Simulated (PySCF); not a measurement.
Isomers of C4H4Cl2O2.

All values: PBE0/pcSseg-1 (PySCF) at GFN2-xTB geometries, gas phase, one conformer each.

Question: Rank by the lowest Hirshfeld charge on any atom, lowest value first.
A. `[CH3:1][O:2]/[CH:3]=[C:4](/[Cl:5])[C:6](=[O:7])[Cl:8]` with C1–O2–C3–C4 178°, C3–C4–C6–O7 0°
B. `[CH3:1][O:2]/[C:3]([Cl:4])=[CH:5]\[C:6](=[O:7])[Cl:8]` with C1–O2–C3–Cl4 1°, C3–C5–C6–O7 -1°
C. `[O:1]=[C:2]([Cl:3])[CH2:4][CH2:5][C:6](=[O:7])[Cl:8]` with O1–C2–C4–C5 -8°, C2–C4–C5–C6 -70°, C4–C5–C6–O7 -8°

Answer: B (-0.224 e), A (-0.212 e), C (-0.189 e).

Question: Rank by LUMO energy, lowest first.
A. `[CH3:1][O:2]/[C:3](=[CH:4]\[Cl:5])[C:6](=[O:7])[Cl:8]` with C1–O2–C3–C4 -1°, O2–C3–C6–O7 -1°
B. `[O:1]=[C:2]([Cl:3])[CH2:4][CH2:5][C:6](=[O:7])[Cl:8]` with O1–C2–C4–C5 -8°, C2–C4–C5–C6 -70°, C4–C5–C6–O7 -8°
C. `[CH3:1][O:2]/[C:3]([Cl:4])=[CH:5]\[C:6](=[O:7])[Cl:8]` with C1–O2–C3–Cl4 1°, C3–C5–C6–O7 -1°
D. `[CH3:1][O:2]/[CH:3]=[C:4](/[Cl:5])[C:6](=[O:7])[Cl:8]` with C1–O2–C3–C4 178°, C3–C4–C6–O7 0°

Answer: A (-2.18 eV), D (-2.00 eV), C (-1.84 eV), B (-1.29 eV).

Question: Rank by the highest Hirshfeld charge on any atom, lowest value first.
A. `[CH3:1][O:2]/[C:3](=[CH:4]\[Cl:5])[C:6](=[O:7])[Cl:8]` with C1–O2–C3–C4 -1°, O2–C3–C6–O7 -1°
B. `[CH3:1][O:2]/[CH:3]=[C:4](/[Cl:5])[C:6](=[O:7])[Cl:8]` with C1–O2–C3–C4 178°, C3–C4–C6–O7 0°
C. `[O:1]=[C:2]([Cl:3])[CH2:4][CH2:5][C:6](=[O:7])[Cl:8]` with O1–C2–C4–C5 -8°, C2–C4–C5–C6 -70°, C4–C5–C6–O7 -8° (succinyl chloride)

Answer: B (+0.145 e), A (+0.166 e), C (+0.188 e).

All values together:

```json
{"SMILES": "CO/C=C(/Cl)C(=O)Cl", "μ (D)": "5.67", "HOMO (eV)": "-7.25", "LUMO (eV)": "-2.00", "lowest IAO charge (e)": "-0.358 (O)", "highest IAO charge (e)": "+0.337 (C)", "lowest Hirshfeld charge (e)": "-0.212 (O)", "highest Hirshfeld charge (e)": "+0.145 (C)"}
{"SMILES": "CO/C(=C\\Cl)C(=O)Cl", "μ (D)": "3.20", "HOMO (eV)": "-7.40", "LUMO (eV)": "-2.18", "lowest IAO charge (e)": "-0.325 (O)", "highest IAO charge (e)": "+0.346 (C)", "lowest Hirshfeld charge (e)": "-0.191 (O)", "highest Hirshfeld charge (e)": "+0.166 (C)"}
{"SMILES": "O=C(Cl)CCC(=O)Cl", "μ (D)": "4.12", "HOMO (eV)": "-8.89", "LUMO (eV)": "-1.29", "lowest IAO charge (e)": "-0.346 (O)", "highest IAO charge (e)": "+0.371 (C)", "lowest Hirshfeld charge (e)": "-0.189 (O)", "highest Hirshfeld charge (e)": "+0.188 (C)"}
{"SMILES": "CO/C(Cl)=C\\C(=O)Cl", "μ (D)": "5.35", "HOMO (eV)": "-7.62", "LUMO (eV)": "-1.84", "lowest IAO charge (e)": "-0.370 (O)", "highest IAO charge (e)": "+0.353 (C)", "lowest Hirshfeld charge (e)": "-0.224 (O)", "highest Hirshfeld charge (e)": "+0.152 (C)"}
```

Conformers: `[CH3:1][O:2]/[CH:3]=[C:4](/[Cl:5])[C:6](=[O:7])[Cl:8]` with C1–O2–C3–C4 178°, C3–C4–C6–O7 0°; `[CH3:1][O:2]/[C:3](=[CH:4]\[Cl:5])[C:6](=[O:7])[Cl:8]` with C1–O2–C3–C4 -1°, O2–C3–C6–O7 -1°; `[O:1]=[C:2]([Cl:3])[CH2:4][CH2:5][C:6](=[O:7])[Cl:8]` with O1–C2–C4–C5 -8°, C2–C4–C5–C6 -70°, C4–C5–C6–O7 -8°; `[CH3:1][O:2]/[C:3]([Cl:4])=[CH:5]\[C:6](=[O:7])[Cl:8]` with C1–O2–C3–Cl4 1°, C3–C5–C6–O7 -1°.

Time and hardware: 4 timed runs behind this (PBE0/pcSseg-1 NMR shielding; inputs of 12 atoms) took 21 to 28 s of wall time each, on one thread of Arm Neoverse V1 or Intel Xeon Platinum 8259CL (where recorded). Some hosts were shared, so the times are rough.
